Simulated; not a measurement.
Values are calculated unless marked as measured or tabulated.
Np43+, configuration [Kr] 4d10 4f4.

Code: a radial shooting solver on a logarithmic mesh with Libxc functionals. Model: non-relativistic Kohn-Sham, LDA (Slater exchange, Perdew-Wang correlation), spin-unpolarised, spherical densities, point nucleus; relativity is left out, which matters for an element this heavy.

Energy parts (eV):
part                       energy
total                  -685790.90
kinetic                 685660.21
electron-nucleus      -1531673.05
Hartree                 169943.14
exchange-correlation     -9721.20

Orbitals (lengths in bohr, moments of r in powers of bohr; r(max) is where P^2 peaks):
orbital	occ.	eigenvalue (eV)	<r>	r(max)
1s	2	-104480.8	0.01627	0.01080
2s	2	-19649.47	0.06804	0.05842
2p	6	-19079.87	0.05736	0.04519
3s	2	-6277.317	0.1681	0.1573
3p	6	-6002.224	0.1593	0.1473
3d	10	-5489.207	0.1379	0.1147
4s	2	-2722.114	0.3399	0.3320
4p	6	-2594.556	0.3363	0.3271
4d	10	-2361.022	0.3253	0.3110
4f	4	-2055.749	0.2980	0.2544
5s	0	-1512.557	0.5918	0.6042
5p	0	-1451.531	0.5955	0.6078

The highest occupied level is 4f at -2055.7 eV. The electron density at the nucleus is 5.798e+05 e/bohr^3. Virial ratio -V/T = 2.00019. Summed over all electrons, <r^2> = 3.134 bohr^2, which gives a Langevin (diamagnetic) susceptibility term of -2.48 x 10^-6 cm^3/mol. The density falls to 0.001 e/bohr^3 at r = 0.95 bohr.

The run behind this took 0.08 s (wall time) on one thread (processor not recorded).
